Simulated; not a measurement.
Geometry optimisation, RKS PBE0-D4/def2-SVP.

Input file:

```yaml
crystal:
  periodic: [false, false, false]
  atoms:
    - { symbol: B, position_ang: [-0.4084, 2.0885, 0.4079] }
    - { symbol: O, position_ang: [0.3216, 1.2515, -0.4702] }
    - { symbol: P, position_ang: [-0.06823, 1.89217, -2.00939] }
    - { symbol: Si, position_ang: [1.96491, 2.28604, -2.60502] }
    - { symbol: O, position_ang: [2.55631, 3.68391, -1.66897] }
    - { symbol: H, position_ang: [0.0093, 3.1615, 0.7875] }
    - { symbol: H, position_ang: [-1.5443, 1.8547, 0.6756] }
    - { symbol: H, position_ang: [-0.09528, 0.54926, -2.6929] }
    - { symbol: H, position_ang: [2.04966, 2.65982, -4.00309] }
    - { symbol: H, position_ang: [2.83406, 1.19069, -2.26349] }
    - { symbol: H, position_ang: [2.52108, 3.41358, -0.72223] }
basis:
  gaussian: { orbitals: def2-SVP }
hamiltonian:
  xc: pbe0
  dispersion: d4
relax:
  f_tol: 0.015
  max_steps: 40
```

Launched with:

```bash
$ dft run input.yaml --threads 2 --pin off --max-ram 3072MiB --backend cpu --events-out ev --progress --plain --runs-dir out
```

Problem. Where does it end, and by what steps?

Solution. It did not converge within its limit. After 39 steps the energy has fallen by 1.140 eV; H8 moved furthest, 1.74 Å.

```csv
step,energy less start (eV),largest force component (eV/Å),accepted
0,0.0000,2.930,yes
2,-0.4699,1.156,yes
4,-0.6335,0.610,yes
6,-0.8787,0.448,yes
8,-1.0548,0.266,yes
10,-1.0617,0.659,yes
12,-1.0751,0.045,yes
14,-1.0751,0.125,no
16,-1.0766,0.141,yes
18,-1.0787,0.069,yes
20,-1.0716,0.313,no
22,-1.0820,0.034,yes
24,-1.0840,0.262,no
26,-1.0927,0.189,yes
28,-1.1004,0.390,no
30,-1.1149,0.098,yes
32,-1.1194,0.314,no
34,-1.1328,0.036,yes
36,-1.1366,0.168,yes
38,-1.1392,0.035,yes
39,-1.1397,0.036,yes
```

```xyz
11
Properties=species:S:1:pos:R:3
B -0.731 2.537 0.285
O 0.343 2.149 -0.441
P 0.194 1.208 -1.882
Si 1.996 2.279 -2.800
O 2.980 2.677 -1.524
H -0.506 3.221 1.257
H -1.849 2.203 -0.042
H 1.023 0.129 -1.433
H 1.501 3.479 -3.540
H 2.710 1.373 -3.743
H 2.479 2.775 -0.701
```

Time of the run: 92 s on 2 threads of AMD EPYC 7B13 (Zen 3), on a shared host, peak memory 0.26 GiB.
